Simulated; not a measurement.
Results of a calculation; reference values are marked as such.
All-electron atom: At19+ in [Kr] 4d10 4f14 5s2 5p4.

Level of theory: Dirac Kohn-Sham, exchange-only PBE, spin-unpolarised, spherical densities, finite nucleus; open shells fill j = l - 1/2 first; Fermi nuclear charge, rms radius 5.5391 fm (a radial shooting solver on a logarithmic mesh with Libxc functionals).

Energy parts (Ry):
part                    energy
total              -45572.8222
kinetic             53783.9881
electron-nucleus  -113847.8679
Hartree             15281.5654
exchange             -790.5079

Orbitals (lengths in bohr, moments of r in powers of bohr; <r^-3> diverges for s and p1/2):
orbital  occ.  eigenvalue (Ry)  <r^-3>  small-component weight
1s1/2       2        -7063.683       -                1.06e-01
2s1/2       2        -1305.356       -                2.46e-02
2p1/2       2        -1257.281       -                2.48e-02
2p3/2       4        -1066.141   26580                2.15e-02
3s1/2       2        -341.6877       -                8.35e-03
3p1/2       2        -319.7724       -                8.31e-03
3p3/2       4        -276.6221    6382                7.37e-03
3d3/2       4        -240.7430    1126                7.26e-03
3d5/2       6        -231.6550   904.0                7.01e-03
4s1/2       2        -103.4656       -                2.94e-03
4p1/2       2        -93.80190       -                2.85e-03
4p3/2       4        -82.92954    1621                2.49e-03
4d3/2       4        -67.19469   263.7                2.29e-03
4d5/2       6        -65.14886   206.8                2.20e-03
4f5/2       6        -44.59433   48.41                1.87e-03
4f7/2       8        -44.09496   45.79                1.84e-03
5s1/2       2        -41.73728       -                9.85e-04
5p1/2       2        -37.98212       -                9.20e-04
5p3/2       2        -35.17532   428.4                8.30e-04

The highest occupied level is 5p3/2 at -478.58 eV. The electron density at the nucleus is 3.504e+06 e/bohr^3. The density falls to 0.001 e/bohr^3 at r = 1.75 bohr. For comparison, the ionisation energy in NIST's Atomic Spectra Database is 510 eV (theoretical). In exact Kohn-Sham theory the highest level is minus the ionisation energy, but local and semilocal functionals leave it too shallow, through self-interaction and a potential that decays too fast; potentials with the right tail come closer. Summed over all electrons, <r^2> = 10.52 bohr^2, which gives a Langevin (diamagnetic) susceptibility term of -8.33 x 10^-6 cm^3/mol.

Beside tabulated values, note that spin-unpolarised runs miss the spin-polarisation part of the exchange energy of open shells.

Timing: the calculation behind this took 0.14 s on one thread (processor not recorded).
